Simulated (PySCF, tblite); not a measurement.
Isomers of C4H6F2O2Si. All values are computed: GFN2-xTB (tblite) harmonic vibrations without scaling, gas phase. This tight-binding method is rough: wavenumbers can miss measured ones by several per cent, in bad cases by 10 to 20. Modes of hydrogen on silicon can be 10 to 20 % off. One conformer each.

Electronic energies: PBE0/pcSseg-1 single points on the GFN2-xTB geometries (PySCF, gas phase).

```json
{"SMILES": "O=C(O)[C@@H]([SiH3])/C(F)=C\\F", "electronic energy, lowest = 0 (kJ/mol)": "240.8"}
{"SMILES": "O=C(O)/C=C(/F)C[SiH2]F", "electronic energy, lowest = 0 (kJ/mol)": "0.0"}
{"SMILES": "C=C1O[SiH2][C@@H](C(F)F)O1", "electronic energy, lowest = 0 (kJ/mol)": "179.8"}
{"SMILES": "O=C[C@@H]1OC[C@@H](F)[Si@@H]1F", "electronic energy, lowest = 0 (kJ/mol)": "123.0"}
{"SMILES": "O=C[C@@]1(F)CO[SiH2][C@@H]1F", "electronic energy, lowest = 0 (kJ/mol)": "196.6"}
{"SMILES": "O=C(O)/C=C(\\F)C[SiH2]F", "electronic energy, lowest = 0 (kJ/mol)": "15.1"}
{"SMILES": "CC([SiH2]OC=O)=C(F)F", "electronic energy, lowest = 0 (kJ/mol)": "112.4"}
```

Q: How do GFN2-xTB zero-point energies change the relative energies?

A: 
```csv
SMILES,ZPE (kJ/mol),of it from modes above 1550 cm⁻¹,electronic (kJ/mol),"with ZPE, lowest = 0 (kJ/mol)",lowest mode (cm⁻¹),rings
O=C(O)/C=C(/F)C[SiH2]F,247.3,123.9,0.0,0.0,35,0
O=C(O)/C=C(\F)C[SiH2]F,246.8,124.2,15.1,14.6,34,0
CC([SiH2]OC=O)=C(F)F,244.8,120.1,112.4,109.9,23,0
O=C[C@@H]1OC[C@@H](F)[Si@@H]1F,254.7,111.9,123.0,130.4,43,1
C=C1O[SiH2][C@@H](C(F)F)O1,250.4,111.8,179.8,182.9,43,1
O=C[C@@]1(F)CO[SiH2][C@@H]1F,250.5,109.0,196.6,199.8,101,1
O=C(O)[C@@H]([SiH3])/C(F)=C\F,239.1,119.6,240.8,232.6,28,0
```

The zero-point energies span 15.6 kJ/mol, from `O=C(O)[C@@H]([SiH3])/C(F)=C\F` to `O=C[C@@H]1OC[C@@H](F)[Si@@H]1F`. The order is unchanged.

Q: And how do the electronic energies of GFN2-xTB itself compare?

A: `O=C(O)/C=C(/F)C[SiH2]F` 0.0; `O=C(O)/C=C(\F)C[SiH2]F` 18.0; `CC([SiH2]OC=O)=C(F)F` 82.8; `O=C[C@@H]1OC[C@@H](F)[Si@@H]1F` 104.5; `C=C1O[SiH2][C@@H](C(F)F)O1` 55.2; `O=C[C@@]1(F)CO[SiH2][C@@H]1F` 105.2; `O=C(O)[C@@H]([SiH3])/C(F)=C\F` 198.6 kJ/mol, lowest = 0. Against the energies above, taken from the same isomer `O=C(O)/C=C(/F)C[SiH2]F`, the largest difference is 124.6 kJ/mol.

Q: What do entropy and thermal enthalpy add at 298.15 K and 1 bar (rigid rotor, harmonic oscillator, one conformer each)?

A: 
| SMILES | point group | symmetry number | S (J/(mol K)) | H − H(0) (kJ/mol) | ZPE + H − H(0) − TS (kJ/mol) |
| --- | --- | --- | --- | --- | --- |
| O=C(O)/C=C(/F)C[SiH2]F | C1 | 1 | 434.2 | 30.01 | 147.9 |
| O=C(O)/C=C(\F)C[SiH2]F | C1 | 1 | 441.7 | 30.54 | 145.6 |
| O=C[C@@H]1OC[C@@H](F)[Si@@H]1F | C1 | 1 | 409.2 | 28.10 | 160.8 |
| C=C1O[SiH2][C@@H](C(F)F)O1 | C1 | 1 | 403.6 | 27.08 | 157.1 |
| O=C[C@@]1(F)CO[SiH2][C@@H]1F | C1 | 1 | 391.8 | 27.06 | 160.8 |
| O=C(O)[C@@H]([SiH3])/C(F)=C\F | C1 | 1 | 431.9 | 30.38 | 140.7 |

Not tabulated: `CC([SiH2]OC=O)=C(F)F` (lowest mode only 23 cm⁻¹).

Wall time of the runs with 15 atoms in the input: PBE0/pcSseg-1 NMR shielding in PySCF (7 runs), 46 to 71 s each. They ran on one thread of Arm Neoverse N1 or Intel Xeon at 2.5 GHz (where recorded). Some hosts were shared with other jobs.
